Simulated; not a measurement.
```yaml
crystal:
  periodic: [false, false, false]
  atoms:
    - {symbol: Br, position_ang: [-0.578334, 0.159824, -3.492438]}
    - {symbol: Br, position_ang: [-3.486743, -0.099125, -0.624676]}
    - {symbol: Br, position_ang: [-0.569598, 2.477787, -0.359382]}
    - {symbol: Br, position_ang: [-0.388451, -2.464211, -0.611031]}
    - {symbol: P, position_ang: [-0.884575, -0.118078, 1.822135]}
    - {symbol: P, position_ang: [1.834934, 0.102223, -0.859668]}
    - {symbol: Zr, position_ang: [-0.996303, 0.014325, -1.009072]}
    - {symbol: H, position_ang: [-1.517908, 0.906754, 2.592283]}
    - {symbol: H, position_ang: [0.393433, -0.079038, 2.468974]}
    - {symbol: H, position_ang: [-1.405138, -1.264848, 2.499897]}
    - {symbol: H, position_ang: [2.464850, 0.041086, 0.426009]}
    - {symbol: H, position_ang: [2.531991, 1.247226, -1.358034]}
    - {symbol: H, position_ang: [2.601832, -0.923925, -1.494998]}
basis:
  gaussian: {orbitals: def2-TZVP, initial_orbitals: start.molden}
hamiltonian: {xc: {name: wB97X-V}}
scf: {omitted_lower_state_checks: [starts]}
output: {orbitals: {seedname: orbitals}}
```

The file start.molden holds the orbitals of an earlier run on this structure, at another level or in another basis.

```sh
$ dft run in.yaml --threads 4 --pin off --events-out ev --progress --plain --max-ram 4787MiB
```

Question: Does this run fit into the memory that it is given?

Answer: No. It has 342 basis functions, and the program plans for 6 GiB where 5 GiB are given.

Cost: the wB97X-V/def2-TZVP single point behind this (13 atoms in its input) lasted 6.5 s of wall time on 4 threads of Arm Neoverse V2. The host was shared with other jobs. The program was a development build.
